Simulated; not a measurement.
Pa13+, 78 electrons, occupied as [Xe] 4f14 5d10 (the NIST ground configuration).

Calculated with a radial shooting solver on a logarithmic mesh with Libxc functionals: scalar-relativistic Kohn-Sham, exchange-only LDA, spin-polarised, spherical densities, point nucleus.

Energy parts (hartree):
total: -27140.1180
kinetic: 31819.7781
electron-nucleus: -68062.6900
Hartree: 9535.8578
exchange: -433.0638

Orbitals (lengths in bohr, moments of r in powers of bohr; <r^-3> diverges for s and p1/2):
orbital  occ.  eigenvalue (hartree)  <r^-3>      <r^2>   <1/r>
1s          2             -4158.966       -  0.0002697   120.6
2s          2             -780.3731       -   0.004037   28.39
2p          6             -651.8058   45350   0.003593   23.81
3s          2             -201.7306       -    0.02587   10.47
3p          6             -165.9615   10950    0.02764   9.178
3d         10             -134.4601    1229    0.02299   8.529
4s          2             -56.40099       -     0.1198   4.567
4p          6             -44.70703    2868     0.1395   4.024
4d         10             -32.78964   292.7     0.1524   3.637
4f         14             -20.09044   65.07     0.1529   3.294
5s          2             -17.93809       -     0.5106   2.068
5p          6             -14.28111   692.8     0.6406   1.796
5d         10             -10.35009   60.09     0.8517   1.519
6s          0              -7.91271       -      1.909   1.024
6p          0              -6.68052   204.5      2.402  0.9052

The highest occupied level is 5d at -281.64 eV. For comparison, the ionisation energy in NIST's Atomic Spectra Database is 292 eV (theoretical). In exact Kohn-Sham theory the highest level is minus the ionisation energy, but local and semilocal functionals leave it too shallow, through self-interaction and a potential that decays too fast; potentials with the right tail come closer. The density falls to 0.001 e/bohr^3 at r = 2.08 bohr.

Beside tabulated values, note that scalar-relativistic runs lack spin-orbit coupling.

The run behind this took 0.33 s of wall time on one thread (processor not recorded).
